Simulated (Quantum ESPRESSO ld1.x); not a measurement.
Values are calculated unless marked as measured or tabulated.
Task: These are the eigenvalues of the occupied orbitals of an atom or ion with whole-number occupations (hartree). Level of theory: scalar-relativistic Kohn-Sham, LDA (Slater exchange, Perdew-Zunger correlation), spin-polarised, spherical densities, point nucleus (ld1.x of Quantum ESPRESSO 7.5).

1s up: -3524.32
1s down: -3524.32
2s up: -639.888
2s down: -639.887
2p up: -544.425
2p down: -544.424
3s up: -156.960
3s down: -156.959
3p up: -129.890
3p down: -129.889
3d up: -103.549
3d down: -103.548
4s up: -37.7954
4s down: -37.7935
4p up: -28.9311
4p down: -28.9290
4d up: -19.0735
4d down: -19.0713
4f up: -8.28122
4f down: -8.27876
5s up: -7.97819
5s down: -7.97303
5p up: -5.41026
5p down: -5.40429
5d up: -2.56836
5d down: -2.55597
6s up: -1.77253
6s down: -1.72670
6p up: -1.22240

Which element is it, and in what charge state? The configuration may be excited. Open shells, if any, are filled with parallel spins first.

Result: Z = 85, astatine, charge +3: At3+ in [Hg] 6p2. The list shows which subshells hold electrons but not how many an open one holds; the 1s level, -3524.3 hartree, gives Z - s = 84.0 by -(Z - s)^2/2, which with screening and relativity narrows Z to a few neighbours, and the depths of the outer levels then fix element, charge and occupations together.

The run behind this took 0.9 s (wall time) on one thread (processor not recorded).
